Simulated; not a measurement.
Reactions of CH$_{5}$ClFGeN (`[CH3][Ge]([NH2])([F])[Cl]`).

Program: an electronic-structure code. Geometries: PBE0-D4/def2-TZVP. ΔE: electronic, gas phase. CCSD(T)/CBS is the MP2 limit (def2-TZVPP, def2-QZVPP) plus CCSD(T) − MP2 in def2-TZVPP, frozen cores. This one scheme is used for every species. DFT in def2-TZVPP. No spin–orbit coupling; open shells (•) take unrestricted orbitals. For Ge, Se outer-core shells are correlated without core-valence functions, which leaves a few kJ/mol of doubt a bond. Scalar relativity is left out up to krypton. One conformer a species, not always the lowest.

```tsv
reaction	HF/CBS(def2) (kJ/mol)	PBE-D4 (kJ/mol)	r2SCAN-D4 (kJ/mol)	B2PLYP (kJ/mol)
`[CH3][Ge]([NH2])([F])[Cl]` + `C[SeH]` → `C[Se][Ge]([CH3])([F])[Cl]` + NH₃	-23	-50	-43	-38
`[CH3][Ge]([NH2])([F])[Cl]` + CH₃OH → `C[O][Ge]([CH3])([NH2])[Cl]` + H–F	46	30	33	34
`[CH3][Ge]([NH2])([F])[Cl]` → `CCl` + `[NH2][Ge][F]`	184	170	196	175
`[CH3][Ge]([NH2])([F])[Cl]` + SiH₄ → `[CH3][Ge]([F])([SiH3])[Cl]` + NH₃	26	-7	5	11
`[CH3][Ge]([NH2])([F])[Cl]` + H₂O → `[CH3][Ge]([NH2])([OH])[F]` + HCl	36	44	41	37
`[CH3][Ge]([NH2])([F])[Cl]` → `[F][Ge][Cl]` + CH₃NH₂	144	130	161	140
`[CH3][Ge]([NH2])([F])[Cl]` + H–F → `[CH3][Ge]([F])([F])[Cl]` + NH₃	-63	-49	-55	-54
`[CH3][Ge]([NH2])([F])[Cl]` + H–F → `[CH3][Ge]([NH2])([F])[F]` + HCl	-7	8	3	0
`[CH3][Ge]([NH2])([F])[Cl]` → `[CH3]`• + `[NH2][Ge]([F])[Cl]`•	260	335	326	340
`[CH3][Ge]([NH2])([F])[Cl]` + H₂O → `[CH3][Ge]([NH2])([OH])[Cl]` + H–F	39	30	33	32
```

Q: Give the CCSD(T)/CBS values in the same order. (An estimate is asked.)

A: The calculation gave: -43, 23, 188, 7, 38, 156, -44, 7, 371, 27 kJ/mol.

Largest T1 diagnostic: 0.014, for `[NH2][Ge][F]`.

Wall times of runs on species here (2 to 14 atoms): PBE0-D4/def2-TZVPP single point (21 runs), 0.15 to 13 s each on 2 to 4 threads, plus one NVIDIA H100 GPU for 3 of the runs; PBE0-D4/def2-TZVP vibrational analysis (17 runs), 0.8 s to 5 min each on 2 to 4 threads, plus one NVIDIA H100 GPU for one of the runs. They ran on various AMD EPYC and Arm Neoverse processors (where recorded). Some hosts and some GPUs were shared with other jobs. The program was a development build.
